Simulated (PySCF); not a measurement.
Al₂Br₂F₄, singlet, geometry from GFN2-xTB (such geometries of metal compounds can be far from the true shape); DF-HF/cc-pVDZ (PySCF).

The PySCF input:
```python
from pyscf import gto, scf

mol = gto.M(
    atom='''
Al    1.55810956   -0.00134451    0.00036310
Al   -1.55809240    0.00136709    0.00731589
Br    0.00155530    1.81553385   -0.01098241
F     2.26190107    0.00238496    1.47426211
F     2.27338087   -0.00628316   -1.46799452
Br   -0.00158050   -1.81556702   -0.00029714
F    -2.25529235    0.00631564    1.48434075
F    -2.27991639   -0.00232106   -1.45783533
''',
    basis='cc-pvdz',
    verbose=4,
)

mf = scf.UHF(mol)
mf = mf.density_fit(auxbasis='def2-universal-jkfit')
mf.kernel()
```

Output, abridged:

```
PySCF version 2.14.0

[INPUT] verbose = 4
[INPUT] num. atoms = 8
[INPUT] num. electrons = 132
[INPUT] charge = 0
[INPUT] spin (= nelec alpha-beta = 2S) = 0
[INPUT] symmetry False subgroup None
[INPUT] Mole.unit = angstrom
[INPUT] Symbol           X                Y                Z      unit          X                Y                Z       unit  Magmom
[INPUT]  1 Al     1.558109560000  -0.001344510000   0.000363100000 AA    2.944400340467  -0.002540755672   0.000686159556 Bohr   0.0
[INPUT]  2 Al    -1.558092400000   0.001367090000   0.007315890000 AA   -2.944367912766   0.002583425688   0.013825028457 Bohr   0.0
[INPUT]  3 Br     0.001555300000   1.815533850000  -0.010982410000 AA    0.002939091042   3.430861746377  -0.020753747088 Bohr   0.0
[INPUT]  4 F      2.261901070000   0.002384960000   1.474262110000 AA    4.274373543161   0.004506921218   2.785951623723 Bohr   0.0
[INPUT]  5 F      2.273380870000  -0.006283160000  -1.467994520000 AA    4.296067221125  -0.011873451597  -2.774107595162 Bohr   0.0
[INPUT]  6 Br    -0.001580500000  -1.815567020000  -0.000297140000 AA   -0.002986712140  -3.430924428593  -0.000561513221 Bohr   0.0
[INPUT]  7 F     -2.255292350000   0.006315640000   1.484340750000 AA   -4.261884872327   0.011934829901   2.804997493031 Bohr   0.0
[INPUT]  8 F     -2.279916390000  -0.002321060000  -1.457835330000 AA   -4.308417564007  -0.004386167719  -2.754909508415 Bohr   0.0

nuclear repulsion = 1295.25270999857
number of shells = 42
number of NR pGTOs = 340
number of NR cGTOs = 146
basis = cc-pvdz
ecp = {}

******** <class 'pyscf.df.df_jk.DFUHF'> ********
method = DFUHF
initial guess = minao
damping factor = 0
level_shift factor = 0
DIIS = <class 'pyscf.scf.diis.CDIIS'>
diis_start_cycle = 1
diis_space = 8
diis_damp = 0
SCF conv_tol = 1e-09
SCF conv_tol_grad = None
SCF max_cycles = 50
direct_scf = False
number electrons alpha = 66  beta = 66
Set gradient conv threshold to 3.16228e-05
******** <class 'pyscf.df.df.DF'> ********
auxbasis = def2-universal-jkfit
init E= -6024.78335571942
cycle= 1 E= -6026.59825975774  delta_E= -1.81  |g|= 0.768  |ddm|= 1.62
cycle= 2 E= -6026.74675065792  delta_E= -0.148  |g|= 0.515  |ddm|= 0.839
cycle= 3 E= -6026.83079641593  delta_E= -0.084  |g|= 0.028  |ddm|= 0.284
cycle= 4 E= -6026.83157266685  delta_E= -0.000776  |g|= 0.00703  |ddm|= 0.047
cycle= 5 E= -6026.83161519781  delta_E= -4.25e-05  |g|= 0.00206  |ddm|= 0.0101
cycle= 6 E= -6026.83161941242  delta_E= -4.21e-06  |g|= 0.000995  |ddm|= 0.00267
cycle= 7 E= -6026.83162071937  delta_E= -1.31e-06  |g|= 0.000435  |ddm|= 0.00154
cycle= 8 E= -6026.8316210077  delta_E= -2.88e-07  |g|= 0.000122  |ddm|= 0.000877
cycle= 9 E= -6026.83162102867  delta_E= -2.1e-08  |g|= 2.75e-05  |ddm|= 0.000259
cycle= 10 E= -6026.83162102969  delta_E= -1.02e-09  |g|= 8.75e-06  |ddm|= 5.33e-05
cycle= 11 E= -6026.83162102981  delta_E= -1.22e-10  |g|= 2.82e-06  |ddm|= 1.76e-05
Extra cycle  E= -6026.8316210298  delta_E= 1.09e-11  |g|= 1.61e-06  |ddm|= 3.24e-06
converged SCF energy = -6026.8316210298  <S^2> = 1.0743406e-11  2S+1 = 1
```
